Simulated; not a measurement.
Gas-phase electronic energies from the program, PBE0-D4/def2-TZVP geometries. CBS: MP2 limit from def2 TZ/QZ plus the TZ coupled-cluster correction, frozen cores. DFT in def2-TZVPP. B3LYP here is the variant with VWN-RPA as its local correlation; programs differ in this. HSE06 is defined as in plane-wave codes. Each species was taken in one conformer, which may not be the lowest.

Consider the cleavage of the Si–Al bond: `C[SiH2][AlH][S][AlH2]` + `BNC=C` → `BN(C=C)[SiH2]C` + `[AlH2][S][AlH2]`.

`C[SiH2][AlH][S][AlH2]`:

```xyz
13

C     0.275    1.635   -1.262
Si    1.130    0.735    0.155
Al    1.015   -1.718    0.033
S    -0.622   -2.890    0.908
Al   -2.109   -1.331    1.216
H     0.698    1.338   -2.224
H    -0.793    1.415   -1.272
H     0.403    2.715   -1.155
H     0.577    1.205    1.460
H     2.577    1.114    0.156
H     2.152   -2.613   -0.619
H    -1.897    0.098    0.569
H    -3.407   -1.704    2.034
```

`BNC=C`:

Z-matrix (Å, degrees):
```
B
N 1 1.395
H 1 1.196 2 118.6
H 1 1.194 2 118.6 3 180.0
C 2 1.390 1 126.4 3 0.0
H 2 1.010 1 119.6 3 -180.0
C 5 1.328 2 125.2 1 -180.0
H 5 1.085 2 113.4 1 0.0
H 7 1.081 5 120.4 2 -180.0
H 7 1.085 5 122.0 2 0.0
```

`BN(C=C)[SiH2]C`:

```xyz
16

B    -1.993   -0.921    0.496
N    -0.747   -0.267    0.511
C     0.218   -0.636    1.462
C     1.426   -0.102    1.617
Si   -0.373    0.978   -0.694
C     0.865    0.358   -1.940
H    -2.809   -0.609   -0.319
H    -2.205   -1.783    1.300
H    -0.107   -1.444    2.111
H     2.078   -0.476    2.394
H     1.799    0.712    1.008
H     0.153    2.176    0.013
H    -1.657    1.319   -1.347
H     0.454   -0.487   -2.496
H     1.107    1.150   -2.654
H     1.791    0.034   -1.462
```

`[AlH2][S][AlH2]`:

```xyz
7

Al    1.680    0.189    0.004
S    -0.008    0.572   -1.326
Al   -1.681   -0.140   -0.117
H     1.448   -0.452    1.430
H     3.106    0.587   -0.547
H    -3.115   -0.017   -0.768
H    -1.430   -0.739    1.324
```

| level | ΔE (kJ/mol) | difference from CCSD(T)/CBS |
| --- | --- | --- |
| revPBE-D4 | -16.5 | 17.7 |
| BLYP-D4 | -27.4 | 6.8 |
| r2SCAN-D4 | -23.5 | 10.7 |
| B3LYP-D4 | -29.7 | 4.5 |
| revPBE | -1.7 | 32.5 |
| BLYP | -17.8 | 16.4 |
| HSE06 | -12.0 | 22.2 |
| BHLYP | -32.7 | 1.5 |
| MP2/def2-SVP | -34.2 | 0.0 |
| CCSD/def2-SVP | -25.7 | 8.5 |
| HF/def2-TZVPP | -40.0 | -5.8 |
| CCSD/def2-TZVPP | -34.3 | -0.1 |
| CCSD(T)/def2-TZVPP | -33.5 | 0.7 |
| SCS-MP2/def2-QZVPP | -43.9 | -9.7 |
| MP2/CBS(def2) | -43.9 | -9.7 |
| CCSD/CBS(def2) | -35.0 | -0.8 |
| CCSD(T)/CBS | -34.2 | 0 |

(1) What do rigid-rotor, harmonic-oscillator terms from PBE0-D4/def2-TZVP frequencies (298.15 K, 1 bar) make of the CCSD(T)/CBS value? (Best estimate.)

Largest T1 diagnostic among the species: 0.013.

Results:

(1) Computed: ΔZPE = -9.7 kJ/mol, ΔH = -45.1 kJ/mol, ΔS = -22 J/(mol·K), ΔG = -38.5 kJ/mol. Modes under 50 cm⁻¹ make the entropy rough.

Leaving LDA and LC-ωPBE aside and taking each functional with its dispersion term where it has one, the values, not all of them listed here, spread over 27.5 kJ/mol, from ωB97M-V to PBE-D4. LDA lies −9.2 kJ/mol from PBE without D4. The D4 term adds −6.3 kJ/mol with B3LYP and −3.2 kJ/mol with PBE0; it sums over pairs of atoms, weighted by their polarisabilities, and B3LYP, whose exchange is more repulsive, gets the larger term.

CCSD(T)/CBS has its own doubt, a few kJ/mol and more with outer-core shells, so smaller differences from it don't rank the levels.

Wall-clock times of runs on species here (7 to 16 atoms): revPBE-D4/def2-TZVPP single point (4 runs), 0.95 to 3.6 s each; LC-wPBE/def2-TZVPP single point (4 runs), 1.1 to 4.6 s each; PBE0-D4/def2-TZVPP single point (4 runs), 1.3 to 6 s each; B97M-V/def2-TZVPP single point (4 runs), 3.3 to 15 s each; MP2/def2-QZVPP single point (4 runs), 9 to 50 s each; CCSD(T)/def2-TZVPP single point (4 runs), 18 s to 28 min each. They ran on 2 to 4 threads of various AMD EPYC and Arm Neoverse processors. The hosts were shared with other jobs. The program was a development build.
